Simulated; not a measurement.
Species: Sm3+. Configuration: [Xe] 4f5.

Calculated with a radial shooting solver on a logarithmic mesh with Libxc functionals: scalar-relativistic Kohn-Sham, PBEsol, spin-polarised, spherical densities, finite nucleus; open shells are filled with parallel spins first (spin-orbit coupling, left out, can overturn this in heavy ions); Fermi nuclear charge, rms radius 5.0819 fm.

Energy parts (hartree):
| part | energy |
|---|---|
| total | -10421.5230 |
| kinetic | 11137.9288 |
| electron-nucleus | -25307.1305 |
| Hartree | 3978.4617 |
| exchange-correlation | -230.7830 |

Orbitals (lengths in bohr, moments of r in powers of bohr; r(90%) holds 90 % of the orbital's charge):
orbital  occ.  eigenvalue (hartree)      <r^4>      <r>  r(90%)      <r^2>
1s down     1             -1715.561  1.319e-06  0.02275  0.0411  0.0007053
1s up       1             -1715.561  1.319e-06  0.02275  0.0411  0.0007053
2s up       1             -281.3113  0.0002123  0.09704   0.150    0.01112
2s down     1             -281.3099  0.0002123  0.09704   0.150    0.01112
2p up       3             -251.1173  0.0001574  0.08549   0.139   0.008921
2p down     3             -251.1164  0.0001574  0.08549   0.139   0.008921
3s up       1             -62.56549   0.008354   0.2552   0.374    0.07438
3s down     1             -62.50140   0.008330   0.2550   0.374    0.07428
3p up       3             -53.12457   0.008738   0.2535   0.379    0.07447
3p down     3             -53.06088   0.008708   0.2533   0.379    0.07435
3d up       5             -40.32040   0.007056   0.2312   0.361    0.06286
3d down     5             -40.27113   0.007020   0.2309   0.360    0.06271
4s up       1             -13.40481     0.2075   0.5787   0.831     0.3779
4s down     1             -13.24981     0.2075   0.5786   0.831     0.3778
4p up       3             -10.29655     0.2716   0.6123   0.890     0.4263
4p down     3             -10.14198     0.2719   0.6123   0.890     0.4263
4d up       5              -5.93272     0.4342   0.6678    1.00     0.5171
4d down     5              -5.77921     0.4383   0.6685    1.00     0.5185
5s up       1              -2.64762      6.450    1.370    1.96      2.104
5s down     1              -2.56396      6.805    1.387    1.99      2.158
5p up       3              -1.86430      11.63    1.572    2.28      2.786
5p down     3              -1.80151      12.45    1.597    2.32      2.878
4f up       5              -1.24540      2.606   0.8953    1.52      1.026
4f down     0              -1.10841      3.259   0.9269    1.60      1.117

The highest occupied level is 4f up at -33.889 eV. The electron density at the nucleus is 5.56e+05 e/bohr^3 (large components only). The density falls to 0.001 e/bohr^3 at r = 3.31 bohr. The spin density at the nucleus is 0.67 e/bohr^3 (1s 0.01, 2s -0.62, 3s -9.94, 4s 0.71, 5s 10.51). Spin moment in Bohr magnetons: 5.

Time and hardware: the run behind this took 0.34 s on one thread (processor not recorded).
